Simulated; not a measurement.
Reactions of `CN([SiH3])[SiH2]F`.

Computed with an electronic-structure code on PBE0-D4/def2-TZVP structures; ΔE is electronic, products minus reactants. CCSD(T)/CBS adds triple-zeta CCSD(T) − MP2 to the extrapolated MP2 energy (def2 sets, frozen cores). This one scheme is used for every species. DFT in def2-TZVPP. No spin–orbit coupling; open shells (•) take unrestricted orbitals. def2 core potentials past Kr. For Br, In, Se, Sn outer-core shells are correlated without core-valence functions, which leaves a few kJ/mol of doubt a bond. Scalar relativity is left out up to krypton. One conformer a species, not always the lowest.

```json
{"reaction": "`CN([SiH3])[SiH2]F` + `[OH][SnH2][Cl]` → `[SiH3][O][SnH2][Cl]` + `CN[SiH2]F`", "PBE-D4 (kcal/mol)": "-10.5", "PBE0-D4 (kcal/mol)": "-11.6", "HF/CBS(def2) (kcal/mol)": "-17.5", "r2SCAN-D4 (kcal/mol)": "-12.3", "CCSD(T)/CBS(def2) (kcal/mol)": "-12.7"}
{"reaction": "`CN([SiH3])[SiH2]F` + `NC[SeH]` → `NC[Se][SiH3]` + `CN[SiH2]F`", "PBE-D4 (kcal/mol)": "-6.9", "PBE0-D4 (kcal/mol)": "-6.6", "HF/CBS(def2) (kcal/mol)": "-2.8", "r2SCAN-D4 (kcal/mol)": "-5.7", "CCSD(T)/CBS(def2) (kcal/mol)": "-4.7"}
{"reaction": "`CN([SiH3])[SiH2]F` + H₂O → `CN([SiH3])[SiH2]O` + H–F", "PBE-D4 (kcal/mol)": "11.1", "PBE0-D4 (kcal/mol)": "11.1", "HF/CBS(def2) (kcal/mol)": "13.8", "r2SCAN-D4 (kcal/mol)": "12.0", "CCSD(T)/CBS(def2) (kcal/mol)": "11.7"}
{"reaction": "`CN([SiH3])[SiH2]F` + `N[SiH2][SiH3]` → `F[SiH2]N[SiH2][SiH3]` + `CN[SiH3]`", "PBE-D4 (kcal/mol)": "-0.3", "PBE0-D4 (kcal/mol)": "-0.5", "HF/CBS(def2) (kcal/mol)": "-2.0", "r2SCAN-D4 (kcal/mol)": "-0.4", "CCSD(T)/CBS(def2) (kcal/mol)": "-0.1"}
{"reaction": "`CN([SiH3])[SiH2]F` → `C[N][SiH2]F`• + `[SiH3]`•", "PBE-D4 (kcal/mol)": "101.7", "PBE0-D4 (kcal/mol)": "103.3", "HF/CBS(def2) (kcal/mol)": "79.5", "r2SCAN-D4 (kcal/mol)": "99.5", "CCSD(T)/CBS(def2) (kcal/mol)": "110.6"}
{"reaction": "`CN([SiH3])[SiH2]F` + `NBCBr` → `CNBCBr` + `F[SiH2]N[SiH3]`", "PBE-D4 (kcal/mol)": "0.7", "PBE0-D4 (kcal/mol)": "0.5", "HF/CBS(def2) (kcal/mol)": "-1.5", "r2SCAN-D4 (kcal/mol)": "0.4", "CCSD(T)/CBS(def2) (kcal/mol)": "0.1"}
{"reaction": "`CN([SiH3])[SiH2]F` + `[OH][In]([Cl])[O][SiH3]` → `[SiH3][O][In]([Cl])[O][SiH3]` + `CN[SiH2]F`", "PBE-D4 (kcal/mol)": "-9.6", "PBE0-D4 (kcal/mol)": "-11.0", "HF/CBS(def2) (kcal/mol)": "-18.0", "r2SCAN-D4 (kcal/mol)": "-11.6", "CCSD(T)/CBS(def2) (kcal/mol)": "-11.9"}
{"reaction": "`CN([SiH3])[SiH2]F` + CH₄ → `C[SiH2]N(C)[SiH3]` + H–F", "PBE-D4 (kcal/mol)": "35.6", "PBE0-D4 (kcal/mol)": "35.7", "HF/CBS(def2) (kcal/mol)": "43.7", "r2SCAN-D4 (kcal/mol)": "38.7", "CCSD(T)/CBS(def2) (kcal/mol)": "37.4"}
{"reaction": "`CN([SiH3])[SiH2]F` + acetic acid → `CC(=O)O[SiH2]F` + `CN[SiH3]`", "PBE-D4 (kcal/mol)": "-2.5", "PBE0-D4 (kcal/mol)": "-3.1", "HF/CBS(def2) (kcal/mol)": "-7.0", "r2SCAN-D4 (kcal/mol)": "-4.2", "CCSD(T)/CBS(def2) (kcal/mol)": "-4.0"}
{"reaction": "`CN([SiH3])[SiH2]F` → `[CH2]` (triplet) + `F[SiH2]N[SiH3]`", "PBE-D4 (kcal/mol)": "96.5", "PBE0-D4 (kcal/mol)": "94.0", "HF/CBS(def2) (kcal/mol)": "58.1", "r2SCAN-D4 (kcal/mol)": "88.7", "CCSD(T)/CBS(def2) (kcal/mol)": "94.2"}
```

Largest T1 diagnostic: 0.015, for `[OH][In]([Cl])[O][SiH3]`.

Wall-clock times of runs on species here (2 to 16 atoms): PBE-D4/def2-TZVPP single point (24 runs), 0.2 to 17 s each on 2 to 4 threads, plus one NVIDIA H100 GPU for 2 of the runs; PBE0-D4/def2-TZVPP single point (24 runs), 0.15 to 18 s each on 2 to 4 threads, plus one NVIDIA H100 GPU for 2 of the runs; r2SCAN-D4/def2-TZVPP single point (24 runs), 0.45 to 25 s each on 2 to 4 threads, plus one NVIDIA H100 GPU for 2 of the runs; CCSD(T)/def2-TZVPP single point (24 runs), 0.25 s to 7.8 min each on 2 to 4 threads, plus one NVIDIA H100 GPU for 6 of the runs; PBE0-D4/def2-TZVP relaxation (24 runs), 0.76 s to 3.7 min each on 2 to 4 threads, plus one NVIDIA H100 GPU for 4 of the runs; PBE0-D4/def2-TZVP vibrational analysis (18 runs), 0.8 s to 4.9 min each on 2 to 4 threads, plus one NVIDIA H100 GPU for 2 of the runs. They ran on various AMD EPYC, Arm Neoverse and Intel Xeon processors (where recorded). Some hosts and some GPUs were shared, so the times are rough. The program was a development build.
